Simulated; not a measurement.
Reactions of B₂H₄S₂, SMILES `BSBS`.

Program: an electronic-structure code. Geometries: PBE0-D4/def2-TZVP. ΔE: electronic, gas phase. CBS: MP2 limit from def2 TZ/QZ plus the TZ coupled-cluster correction, frozen cores. This one scheme is used for every species. Functionals use def2-TZVPP. For Br outer-core shells are correlated without core-valence functions, which leaves a few kJ/mol of doubt a bond. Scalar relativity is left out up to krypton. Each species was taken in one conformer, which may not be the lowest. Close contacts that the SMILES don't draw, and that count in the energies: Al···F 1.99 Å in `[F][Al]([F])[S][AlH2]`; H···Al 1.92 Å in `B[S][Al]([F])[F]`.

```csv
reaction,ωB97M-V (kJ/mol),HF/CBS(def2) (kJ/mol)
`BSBS` + `CC(C)Br` → `CC(Br)BS` + `BSC`,62,76
`BSBS` + `[F][Al]([F])[S][AlH2]` → `[AlH2][S]BS` + `B[S][Al]([F])[F]`,31,43
`BSBS` + `CCC(O)O` → `CCBS` + `BSC(O)O`,76,87
`BSBS` + CH₃NH₂ → `CNBS` + `BS`,-73,-74
`BSBS` + `[AlH2][SH]` → `[AlH2][S]BS` + `BS`,-4,4
`BSBS` + `F[C]1=[CH][AlH]1` → `FBS` + `BS[C]1=[CH][AlH]1`,-119,-126
`BSBS` + `CB(N)[SiH3]` → `BB(N)[SiH3]` + `CSBS`,146,147
`BSBS` + H₂S → `BS` + `SBS`,-23,-20
`BSBS` + `CC[O][AlH2]` → `BOCC` + `[AlH2][S]BS`,-39,-34
`BSBS` + `CC(C)CS` → `CC(C)BS` + `BSCS`,72,78
```

(1) Give the CCSD(T)/CBS values in the same order. (Best estimate.)

Largest T1 diagnostic: 0.016, for `BS[C]1=[CH][AlH]1`.

## Answers

(1) The calculation gave: 65, 25, 81, -68, -4, -124, 148, -20, -39, 75 kJ/mol.

Wall times of runs on species here (3 to 15 atoms): PBE0-D4/def2-TZVPP single point (27 runs), 0.25 to 17 s each on 2 to 4 threads, plus one NVIDIA H100 GPU for one of the runs; PBE0-D4/def2-TZVP vibrational analysis (23 runs), 2.9 s to 4.3 min each on 2 to 4 threads. They ran on various AMD EPYC, Arm Neoverse and Intel Xeon processors (where recorded). Some hosts and some GPUs were shared, so the times are rough. The program was a development build.
